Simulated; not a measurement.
Reactions of C₂H₅FSSi (`C=C(F)[SiH2]S`).

Calculated with an electronic-structure code (gas phase, PBE0-D4/def2-TZVP geometries, no zero-point term in ΔE). CCSD(T)/CBS adds triple-zeta CCSD(T) − MP2 to the extrapolated MP2 energy (def2 sets, frozen cores). This one scheme is used for every species. DFT in def2-TZVPP. One conformer a species, not always the lowest.

| reaction | PBE-D4 (kcal/mol) | CCSD/CBS(def2) (kcal/mol) | MP2/CBS(def2) (kcal/mol) | r2SCAN-D4 (kcal/mol) | CCSD(T)/CBS(def2) (kcal/mol) |
| --- | --- | --- | --- | --- | --- |
| `C=C(F)[SiH2]S` + CH₃OH → `C=C(F)OC` + `[SiH3]S` | 5.9 | 8.0 | 8.8 | 4.8 | 8.1 |
| `C=C(F)[SiH2]S` + `[SiH3]O[SiH2][SiH3]` → `[SiH3][SiH2]O[SiH2]S` + `C=C(F)[SiH3]` | -3.5 | -2.7 | -2.8 | -3.3 | -3.0 |
| `C=C(F)[SiH2]S` + HCl → `C=C(Cl)[SiH2]S` + H–F | -5.2 | -6.7 | -10.8 | -4.2 | -7.5 |
| `C=C(F)[SiH2]S` + `C=N` → `C=NC(=C)F` + `[SiH3]S` | 0.1 | 3.2 | 2.8 | -0.5 | 2.9 |
| `C=C(F)[SiH2]S` + H₂ → `C=C[SiH2]S` + H–F | -20.0 | -26.0 | -26.6 | -20.1 | -25.2 |
| `C=C(F)[SiH2]S` + `FC(F)[SiH3]` → `[SiH3][SiH2]S` + `C=C(F)C(F)F` | -5.1 | -3.4 | -2.0 | -4.8 | -3.3 |
| `C=C(F)[SiH2]S` + NH₃ → `N[SiH2]S` + `C=CF` | -11.5 | -13.9 | -13.5 | -13.1 | -13.1 |
| `C=C(F)[SiH2]S` + `FC[SiH2]F` → `C=C(F)[SiH3]` + `F[SiH2]C(F)S` | 21.2 | 23.3 | 23.5 | 22.3 | 22.7 |
| `C=C(F)[SiH2]S` → `F[Si]1(S)CC1` | -39.2 | -40.9 | -45.4 | -41.6 | -40.8 |

Largest T1 diagnostic: 0.013, for `C=NC(=C)F`.

Wall times of runs on species here (2 to 13 atoms): PBE-D4/def2-TZVPP single point (23 runs), 0.1 to 4.6 s each; PBE0-D4/def2-TZVP vibrational analysis (21 runs), 0.15 s to 3.6 min each. They ran on 2 to 4 threads of various AMD EPYC, Arm Neoverse and Intel Xeon processors (where recorded). Some hosts were shared with other jobs. The program was a development build.
